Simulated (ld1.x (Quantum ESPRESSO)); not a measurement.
## How hard is this iodine ultrasoft potential?

ld1.x (Quantum ESPRESSO) 7.5 input, shortened:

```
&input
   title='I', zed=53., rel=0, dft='PZ', iswitch=3,
   config='[Kr] 4d10 5s2 5p4'
 /
 &inputp
   pseudotype=3, tm=.true., lloc=-1, rcloc=1.30,
   nlcc=.false.,
   which_augfun='PSQ', rmatch_augfun_nc=.true.
 /
6
5S  1  0   2.00   0.00  1.65  1.95  0.0
5S  1  0   0.00  -0.65  1.65  1.95  0.0
5P  2  1   4.00   0.00  2.05  2.35  0.0
5P  2  1   0.00   2.40  2.05  2.35  0.0
4D  3  2  10.00   0.00  0.65  0.90  0.0
4D  3  2   0.00  -3.45  0.65  0.90  0.0
 &test
   configts(1)='4d10 5s2 5p4'
 /
```

The pseudo-atom Hamiltonian at the reference potential is diagonalised in spherical Bessel functions j_l(qr) that vanish at 20 bohr, with q² up to the cutoff. All-electron valence levels (Ry): 5s -1.8343, 5p -1.1417, 4d -4.5727.

Task: How do the lowest levels (Ry) of each channel move with the cutoff, and are there ghosts?

Result:

```
cutoff (Ry)      s #1     s #2     s #3     p #1     p #2     d #1     d #2     f #1  Σ f·Δε (mRy)
          8   -1.8322  -0.3671  -0.1214  -1.1372  -0.2312  -0.7978  -0.1362  -0.0535       37772.7
         15   -3.0838  -1.8322  -0.3672  -1.1416  -0.2316  -1.4422  -0.1747  -0.0537       31311.7
         25  -11.2193  -1.8343  -0.3673  -1.1417  -0.2316  -2.3813  -0.2188  -0.0538       21915.8
         35  -13.9121  -1.8343  -0.3673  -1.1417  -0.2317  -3.1625  -0.2523  -0.0539       14104.0
         50  -14.7996  -1.8343  -0.3673  -1.1417  -0.2318  -3.9562  -0.2869  -0.0539        6166.6
         70  -14.9450  -1.8343  -0.3673  -1.1417  -0.2320  -4.3830  -0.3062  -0.0539        1898.4
        100  -14.9650  -1.8343  -0.3673  -1.1417  -0.2320  -4.5507  -0.3137  -0.0539         221.8
        140  -14.9656  -1.8343  -0.3673  -1.1417  -0.2320  -4.5718  -0.3146  -0.0539          10.6
        180  -14.9656  -1.8343  -0.3673  -1.1417  -0.2320  -4.5721  -0.3146  -0.0539           7.8
        260  -14.9656  -1.8343  -0.3673  -1.1417  -0.2320  -4.5728  -0.3146  -0.0539           1.1
        400  -14.9656  -1.8344  -0.3673  -1.1417  -0.2320  -4.5729  -0.3146  -0.0539           0.0
```

Result: ghost state, extra bound levels that the all-electron valence spectrum of the same l lacks: s at -203.6 eV (a true bound ghost makes a file unfit for plane-wave use); 10 mRy is reached at 160 Ry and 1 mRy at 300 Ry.

1 of 9 tests not solved or not reliable.

Timing: the calculation behind this needed 2.9 s of wall time on one thread (processor not recorded).
